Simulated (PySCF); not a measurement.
Simulated absorption spectrum

Ga(TeMe2)Et3, C8H21GaTe.
SMILES: `C[CH2][Ga]([CH2]C)([CH2]C)<-[Te](C)C`

The calculation used PySCF, TDDFT PBE0/def2-SVPD, vertical, gas phase, core orbitals frozen in the response, def2 core potentials past Kr. One conformer (not necessarily the lowest) at the PBE0-D3(BJ)/def2-SVP geometry, without solvent, vibrations or thermal averaging. Spin–orbit coupling is left out.

Broadening: Gaussians 0.3 eV wide at half height, area fixed by f = 4.319×10⁻⁹ ∫ε dν̃. The width is an assumption, not a result. The curve ends short of the highest state used, and states not computed would add to its high-energy end.

(λ (nm), ε (L mol⁻¹ cm⁻¹)): (213.8, 9439), (217.5, 11565), (221.1, 9311), (224.8, 6078), (228.5, 4265), (232.1, 3571), (235.8, 3223), (239.4, 2683), (243.1, 1766), (246.8, 865), (250.4, 324), (254.1, 91), (257.7, 34), (261.4, 54), (265.1, 133), (268.7, 262), (272.4, 407), (276.0, 500), (279.7, 501), (283.3, 417), (287.0, 292), (290.7, 176), (294.3, 94), (298.0, 45), (301.6, 20), (305.3, 8), (309.0, 3), (312.6, 1), (316.3, 0), (319.9, 0)

Q: Locate the maxima and give the states behind the curve.

A: 278 nm (4.46 eV), ε about 510, made up of S2 (85%) and S3 (11%); 217 nm (5.71 eV), ε about 12000, made up of S8 (13%), S9 (29%), S10 (34%) and S11 (15%) (ε in L mol⁻¹ cm⁻¹; maxima over ε = 5, shares over 10%). The states used: S1 4.33 eV (f 0.0004); S2 4.46 eV (f 0.0049); S3 4.51 eV (f 0.0007); S4 5.20 eV (f 0.0061); S5 5.21 eV (f 0.020); S6 5.43 eV (f 0.025); S7 5.58 eV (f 0.016); S8 5.66 eV (f 0.018); S9 5.72 eV (f 0.037); S10 5.74 eV (f 0.045); S11 5.77 eV (f 0.022); S12 6.29 eV (f 0.055); S13 6.32 eV (f 0.019); S14 6.36 eV (f 0.0034); S15 6.40 eV (f 0.0068).

Q: What would ε be at 5.71 eV, the highest of these maxima, with half the width (0.15 eV)?

A: About 19400 L mol⁻¹ cm⁻¹ against 11600, a factor of about 1.7; a lone state at its own centre would give exactly 2.

Q: Coming from long wavelengths, where does ε first pass 100 L mol⁻¹ cm⁻¹?

A: At about 294 nm (4.22 eV), 0.11 eV below S1.

Q: On this curve, what absorbance would a 10⁻⁴ mol/L sample give at 280 nm over a 1 cm path?

A: 280 nm is 4.428 eV, where ε is about 500 L mol⁻¹ cm⁻¹, so A = ε c l ≈ 0.05 (Beer–Lambert, with the gas-phase spectrum and the assumed width).

The TDDFT PBE0/def2-SVPD run behind this (31 atoms in its input) took 1.7 min of wall time on 2 threads of AMD EPYC 9R45, with a peak memory of 3.3 GiB. The host was shared with other jobs, which can slow a run.
